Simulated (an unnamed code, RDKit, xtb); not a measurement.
Species: 2-fluoropyrazine, C4H3FN2, net charge 0, singlet state. SMILES: Fc1cnccn1

Atoms: F1, C2, C3, N4, C5, C6, N7, H8, H9, H10. Bonds: F1-C2, C2-C3, C2-N7, C3-N4, C3-H8, N4-C5, C5-C6, C5-H9, C6-N7, C6-H10.

Optimised bond lengths (Å) and angles (degrees) at several levels: GFN-FF with xtb; MMFF94 with RDKit; PBE/def2-TZVP with the unnamed code.

| coordinate | GFN-FF | MMFF94 | PBE/def2-TZVP |
|---|---|---|---|
| F1-C2 | 1.354 | 1.340 | (withheld) |
| C2-C3 | 1.383 | 1.386 | (withheld) |
| C2-N7 | 1.322 | 1.351 | (withheld) |
| C3-N4 | 1.315 | 1.357 | (withheld) |
| C3-H8 | 1.079 | 1.083 | (withheld) |
| N4-C5 | 1.314 | 1.353 | (withheld) |
| C5-C6 | 1.375 | 1.387 | (withheld) |
| C6-N7 | 1.314 | 1.353 | (withheld) |
| F1-C2-C3 | 118.1 | 119.4 | (withheld) |
| F1-C2-N7 | 119.6 | 118.2 | (withheld) |
| C3-C2-N7 | 122.3 | 122.4 | (withheld) |
| C2-C3-N4 | 124.1 | 122.7 | (withheld) |
| C2-C3-H8 | 118.4 | 120.9 | (withheld) |

**Question.** What belongs in the gaps?

**Answer.** 
- F1-C2, PBE/def2-TZVP: 1.346
- C2-C3, PBE/def2-TZVP: 1.401
- C2-N7, PBE/def2-TZVP: 1.314
- C3-N4, PBE/def2-TZVP: 1.334
- C3-H8, PBE/def2-TZVP: 1.093
- N4-C5, PBE/def2-TZVP: 1.343
- C5-C6, PBE/def2-TZVP: 1.394
- C6-N7, PBE/def2-TZVP: 1.344
- F1-C2-C3, PBE/def2-TZVP: 119.0
- F1-C2-N7, PBE/def2-TZVP: 116.8
- C3-C2-N7, PBE/def2-TZVP: 124.2
- C2-C3-N4, PBE/def2-TZVP: 120.1
- C2-C3-H8, PBE/def2-TZVP: 121.3
